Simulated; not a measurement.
`[NH2][Zn][NH2]` + HBr → `[NH2][Zn][Br]` + NH₃ at 298.15 K and 1 bar (ligand exchange at a Zn–N bond).

Computed with an electronic-structure code on PBE0-D4/def2-TZVP structures; ΔE is electronic, products minus reactants. CCSD(T)/CBS adds triple-zeta CCSD(T) − MP2 to the extrapolated MP2 energy (def2 sets, frozen cores). This one scheme is used for every species. For Br outer-core shells are correlated without core-valence functions, which leaves a few kJ/mol of doubt a bond. Scalar relativity is left out up to krypton. One conformer a species, not always the lowest.

```json
{"species": "`[NH2][Zn][NH2]`", "CCSD(T)/CBS energy (Eh)": "-1890.21263", "H − E (kJ/mol)": "147.7", "S (J/(mol·K))": "295.9"}
{"species": "HBr", "CCSD(T)/CBS energy (Eh)": "-2573.91920", "H − E (kJ/mol)": "24.6", "S (J/(mol·K))": "198.6"}
{"species": "`[NH2][Zn][Br]`", "CCSD(T)/CBS energy (Eh)": "-4407.67573", "H − E (kJ/mol)": "83.0", "S (J/(mol·K))": "308.1"}
{"species": "NH₃", "CCSD(T)/CBS energy (Eh)": "-56.50880", "H − E (kJ/mol)": "100.5", "S (J/(mol·K))": "192.4"}
```

H − E and S are ideal-gas, rigid-rotor, harmonic terms from PBE0-D4/def2-TZVP, for one conformer and one mirror image of each species. 1 Eh = 2625.50 kJ/mol, R = 8.31446 J/(mol·K).

Task: By hand: ΔE, ΔH, ΔS and ΔG.

Result: ΔE = (-4407.67573) + (-56.50880) − (-1890.21263) − (-2573.91920) = -0.05270 Eh = -138.4 kJ/mol. Δ(H − E) = 83.0 + 100.5 − 147.7 − 24.6 = 11.2, so ΔH = -127.2 kJ/mol. ΔS = 308.1 + 192.4 − 295.9 − 198.6 = 6.0 J/(mol·K). ΔG = -127.2 − 298.15 × (6.0)/1000 = -129.0 kJ/mol.

Task: By hand: the equilibrium constant, and the temperature at which ΔG would vanish if ΔH and ΔS stayed fixed.

Result: log₁₀ K = −ΔG/(RT ln 10) = 22.6. ΔH and −TΔS have one sign here, so there is no such temperature.

The number of gas molecules stays the same, so ΔS is small and ΔH decides. A doubt of 5 kJ/mol in ΔE shifts log₁₀ K by 0.9 here. Other conformers and mirror images would add mixing entropy, several J/(mol·K) or more a flexible species. These are equilibria of isolated gas molecules and say nothing of rates. Largest T1 diagnostic: 0.015 (customary marks: 0.02 for closed shells, 0.045 for open ones).

ΔS is within the doubt of such terms, so its sign, and with it that verdict, could turn.

Wall-clock times of runs on species here (2 to 7 atoms): PBE0-D4/def2-TZVP relaxation (4 runs), 2.4 to 26 s each; PBE0-D4/def2-TZVP vibrational analysis (4 runs), 3.5 to 88 s each. They ran on 2 to 4 threads of AMD EPYC 7R13 (where recorded). Some hosts were shared with other jobs. The program was a development build.
